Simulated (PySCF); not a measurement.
**Polarisability and C₆ of Po⁻ (polonium, charge -1)**

[Xe] 4f14 5d10 6s2 6p5, 2P determinant. Calculation: PySCF 2.14, in aug-cc-pV5Z-PP with ECP60MDF (8s8p6d4f3g2h, 139 functions); a scalar-relativistic core potential. Coupled (time-dependent) response in atomic units; α is the mean over directions.

```csv
method,mean α (bohr³),"α xx, yy, zz",C₆ (like pair),S(−4)
PBE0,117.0,"92.37, 129.3, 129.3",1969,5072
```

S(−4) is the Cauchy moment in α(ω) = α(0) + S(−4) ω² + …

Spin-orbit coupling is absent.

α(iu) at PBE0:

```tsv
u (hartree)	α(iu) (bohr³)
0	117.0
0.0500	106.2
0.100	86.01
0.200	54.53
0.300	36.82
0.500	20.16
0.750	11.78
1.00	7.936
1.50	4.528
2.00	3.032
3.00	1.688
5.00	0.7533
```

A single London oscillator, α(iu) = α/(1 + u²/ω²), gives C₆ = (3/4) ω α². Matching the computed C₆ needs ω = 4 × 1969 / (3 × 117.0²) = 0.192 hartree.

For an ion, C₆ is the dispersion term alone; charge-induced terms of lower order in 1/R come first.

The components differ because the open shell of this determinant is not spherical; for a pure term their mean is the scalar polarisability.

Energies and moments cover only the electrons outside the core potential. Spin-orbit coupling, absent here, splits the open shell strongly. The outer electron is barely bound at this level, so radii and moments hang on the diffuse functions.

Run time: the PySCF run behind this needed 74 s of wall time on 2 threads of Arm Neoverse V1. The host was shared, so the time is rough. Work shared with other runs, such as the integrals, isn't counted.
